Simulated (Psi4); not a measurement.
C₂H₅O, charge -1, singlet, at a GFN2-xTB geometry (a state made from the parent by changing its charge) (a gas-phase anion, which may not be bound at this level), with bond 5-1 at 1.6 times its length; BLYP/STO-3G run with Psi4 1.11.

Here is a job for Psi4.
```
memory 2 GB

molecule mol {
-1 1
C     1.179418   -0.151504    0.236929
C    -0.387982   -0.311621    0.145566
O    -1.019543    0.614248   -0.503646
H     1.629553   -0.974263    0.800349
H     1.857545   -0.122263   -1.369318
H     1.421715    0.790972    0.727662
H    -0.716444   -0.435613    1.252726
H    -0.530339   -1.383097   -0.279566
}

set {
  basis sto-3g
  reference rks
}

energy('blyp')
print_variables()
```

What the program printed (banner, timings and long lists left out):

```
   => Loading Basis Set <=

    Name: STO-3G
    Role: ORBITAL
    Keyword: BASIS

         ---------------------------------------------------------
                                   SCF
               by Justin Turney, Rob Parrish, Andy Simmonett
                          and Daniel G. A. Smith
                              RKS Reference
         ---------------------------------------------------------

  ==> Geometry <==

    Molecular point group: c1
    Full point group: C1

    Geometry (in Angstrom), charge = -1, multiplicity = 1:

       Center              X                  Y                   Z               Mass
    ------------   -----------------  -----------------  -----------------  -----------------
         C            1.248689727529    -0.198722901332     0.288559388782    12.000000000000
         C           -0.318710272471    -0.358839901332     0.197196388782    12.000000000000
         O           -0.950271272471     0.567029098668    -0.452015611218    15.994914619570
         H            1.698824727529    -1.021481901332     0.851979388782     1.007825032230
         H            1.926816727529    -0.169481901332    -1.317687611218     1.007825032230
         H            1.490986727529     0.743753098668     0.779292388782     1.007825032230
         H           -0.647172272471    -0.482831901332     1.304356388782     1.007825032230
         H           -0.461067272471    -1.430315901332    -0.227935611218     1.007825032230

  Running in c1 symmetry.

  Rotational constants: A =      1.14441  B =      0.31140  C =      0.27948 [cm^-1]
  Rotational constants: A =  34308.60169  B =   9335.54544  C =   8378.66779 [MHz]
  Nuclear repulsion =   72.601425189908738

  Charge       = -1
  Multiplicity = 1
  Electrons    = 26
  Nalpha       = 13
  Nbeta        = 13

  ==> Algorithm <==

  SCF Algorithm Type is DF.
  DIIS enabled.
  MOM disabled.
  Fractional occupation disabled.
  Guess Type is SAD.
  Energy threshold   = 1.00e-06
  Density threshold  = 1.00e-06
  Integral threshold = 1.00e-12

  ==> Primary Basis <==

  Basis Set: STO-3G
    Blend: STO-3G
    Number of shells: 14
    Number of basis functions: 20
    Number of Cartesian functions: 20
    Spherical Harmonics?: true
    Max angular momentum: 1

  ==> DFT Potential <==

   => LibXC <=

    Version 7.1.2
    S. Lehtola, C. Steigemann, M. J. T. Oliveira, and M. A. L. Marques,  SoftwareX 7, 1–5 (2018) (10.1016/j.softx.2017.11.002)

   => Composite Functional: BLYP <=

[...]
   @DF-RKS iter  10:  -152.03081851454510    4.06937e-05   3.61557e-04 DIIS/ADIIS
   @DF-RKS iter  11:  -152.03087836648535   -5.98519e-05   1.50527e-04 DIIS/ADIIS
   @DF-RKS iter  12:  -152.03089217228663   -1.38058e-05   3.62385e-06 DIIS
   @DF-RKS iter  13:  -152.03089217563996   -3.35334e-09   1.60640e-06 DIIS
   @DF-RKS iter  14:  -152.03089217669313   -1.05317e-09   8.36543e-07 DIIS
  Energy and wave function converged.

  ==> Post-Iterations <==

   Electrons on quadrature grid:
      Ntotal   =   25.9999941308 ; deviation = -5.869e-06

    Orbital Energies [Eh]
    ---------------------

    Doubly Occupied:

[...]
      13A      0.320456

    Virtual:

[...]
      20A      0.863940

    Final Occupation by Irrep:
              A
    DOCC [    13 ]
    NA   [    13 ]
    NB   [    13 ]

  @DF-RKS Final Energy:  -152.03089217669313

   => Energetics <=

    Nuclear Repulsion Energy =             72.6014251899087384
    One-Electron Energy =                -359.3652793873003475
    Two-Electron Energy =                 156.4412790386545566
    DFT Exchange-Correlation Energy =     -21.7083170179560838
    Empirical Dispersion Energy =           0.0000000000000000
    VV10 Nonlocal Energy =                  0.0000000000000000
    Total Energy =                       -152.0308921766931292

Computation Completed

Properties will be evaluated at   0.000000,   0.000000,   0.000000 [a0]

Properties computed using the SCF density matrix

 Multipole Moments:

 ------------------------------------------------------------------------------------
     Multipole            Electronic (a.u.)      Nuclear  (a.u.)        Total (a.u.)
 ------------------------------------------------------------------------------------

 L = 1.  Multiply by 2.5417464519 to convert [e a0] to [Debye]
 Dipole X            :         -3.5757167            3.7531760            0.1774593
 Dipole Y            :          2.0986897           -2.2100395           -0.1113498
 Dipole Z            :         -0.6012550            1.3009153            0.6996603
 Magnitude           :                                                    0.7303527

 ------------------------------------------------------------------------------------

  Variable Map:
  ----------------------------------------------------------------------------
[...]
  Array Variable Map:
  ----------------------------------------------------------------------------
[...]
[...]
```
